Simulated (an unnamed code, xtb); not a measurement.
Group exchange: SCl2O2 + CBrClF2 → SClO2F + CBrCl2F

Species: SCl2O2 (sulfuryl chloride) `O=S(=O)(Cl)Cl`, singlet; CBrClF2 `FC(F)(Cl)Br`, singlet; SClO2F (sulfuryl chloride fluoride) `O=S(=O)(F)Cl`, singlet; CBrCl2F (bromodichlorofluoromethane) `FC(Cl)(Cl)Br`, singlet. The partners trade Cl for F: S–Cl and C–F bonds give way to S–F and C–Cl.

Shapes, held fixed at every level: PBE0-D4/def2-TZVP. Programs: unnamed code, xtb 6.7.1, xtb 6.7.1 later snapshot. The zero-point and thermal change to 298 K, harmonic and unscaled (PBE0-D4/def2-TZVP), is -0.8 kJ/mol.

```json
{"level": "GFN2-xTB", "kind": "semi-empirical", "ΔH(298 K) (kJ/mol)": "-10.2", "less CCSD(T)/def2-TZVPP": "-10.9", "core time (sum over the molecules)": "–"}
{"level": "SPW92/def2-TZVPP", "kind": "LDA", "ΔH(298 K) (kJ/mol)": "+12.0", "less CCSD(T)/def2-TZVPP": "+11.3", "core time (sum over the molecules)": "12 s"}
{"level": "PBE-D4/def2-TZVPP", "kind": "GGA", "ΔH(298 K) (kJ/mol)": "+14.5", "less CCSD(T)/def2-TZVPP": "+13.8", "core time (sum over the molecules)": "19 s"}
{"level": "B3LYP/6-31G* (spherical functions)", "kind": "global hybrid", "ΔH(298 K) (kJ/mol)": "+15.8", "less CCSD(T)/def2-TZVPP": "+15.1", "core time (sum over the molecules)": "39 s"}
{"level": "B3LYP-D4/def2-TZVPP", "kind": "global hybrid", "ΔH(298 K) (kJ/mol)": "+11.4", "less CCSD(T)/def2-TZVPP": "+10.7", "core time (sum over the molecules)": "37 s"}
{"level": "r2SCAN0-D4/def2-TZVPP", "kind": "global hybrid", "ΔH(298 K) (kJ/mol)": "+7.7", "less CCSD(T)/def2-TZVPP": "+7.0", "core time (sum over the molecules)": "48 s"}
{"level": "wB97M-V/def2-TZVPP", "kind": "range-separated hybrid", "ΔH(298 K) (kJ/mol)": "+2.0", "less CCSD(T)/def2-TZVPP": "+1.3", "core time (sum over the molecules)": "93 s"}
{"level": "CCSD/def2-TZVPP", "kind": "coupled cluster or CI", "ΔH(298 K) (kJ/mol)": "-1.1", "less CCSD(T)/def2-TZVPP": "-1.8", "core time (sum over the molecules)": "–"}
{"level": "CCSD(T)/def2-TZVPP", "kind": "coupled cluster or CI", "ΔH(298 K) (kJ/mol)": "+0.7", "less CCSD(T)/def2-TZVPP": "0.0", "core time (sum over the molecules)": "5 min"}
```

The highest level, CCSD(T)/def2-TZVPP, gives ΔH(298 K) = +0.7 kJ/mol; the levels span -10.2 to +15.8. That is about zero within the method's error. They disagree on the sign: 7 of 9 are positive. The column of differences is taken from that level and isn't an error. No measured value is set beside it here. Relativity is left out for Br. Outer-core shells of Br are correlated in most correlated rows, in sets that cover them unevenly. Core time is wall time times threads, on shared x86 and Arm servers, and rough.

Run times: wall time, on various Arm Neoverse and Intel Xeon processors (where recorded). PBE-D4/def2-TZVPP single point in the unnamed code (3 runs, 5 atoms), 0.7 to 1.5 s each on 4 threads; B3LYP-D4/def2-TZVPP single point in the unnamed code (3 runs, 5 atoms), 1.4 to 3 s each on 4 threads; wB97M-V/def2-TZVPP single point in the unnamed code (3 runs, 5 atoms), 3.1 to 8 s each on 4 threads; CCSD(T)/def2-TZVPP single point in the unnamed code (3 runs, 5 atoms), 15 to 24 s each on 4 threads; PBE0-D4/def2-TZVP vibrational analysis in the unnamed code (4 runs, 5 atoms), 27 to 61 s each on 2 to 4 threads. This isn't a like-for-like benchmark. Some hosts were shared with other jobs. The unnamed code was a development build.
